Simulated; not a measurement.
The same ligand exchange along the group C, Si, Ge.

Computed with an electronic-structure code on PBE0-D4/def2-TZVP structures; ΔE is electronic, products minus reactants. CBS: MP2 limit from def2 TZ/QZ plus the TZ coupled-cluster correction, frozen cores. This one scheme is used for every species. DFT in def2-TZVPP. For Ge outer-core shells are correlated without core-valence functions, which leaves a few kJ/mol of doubt a bond. Scalar relativity is left out up to krypton. Each species was taken in one conformer, which may not be the lowest.

```csv
reaction,CCSD(T)/CBS(def2) (kcal/mol)
`OC(O)O` + H–F → `OC(O)F` + H₂O,-0.3
`O[SiH](O)O` + H–F → `O[SiH](O)F` + H₂O,?
`[OH][GeH]([OH])[OH]` + H–F → `[OH][GeH]([OH])[F]` + H₂O,-7.2
```

(1) Fill in the missing values. (An estimate is asked.)

Largest T1 diagnostic: 0.012, for `[OH][GeH]([OH])[F]`.

Results:

(1) Computed: `O[SiH](O)O` + H–F → `O[SiH](O)F` + H₂O: -10.7 kcal/mol.

Wall-clock times of runs on species here: PBE0-D4/def2-TZVP vibrational analysis (8 runs), 0.8 s to 1.7 min each. They ran on 2 threads of Arm Neoverse V1 or Arm Neoverse V2 (where recorded). Some shared hosts; development build.
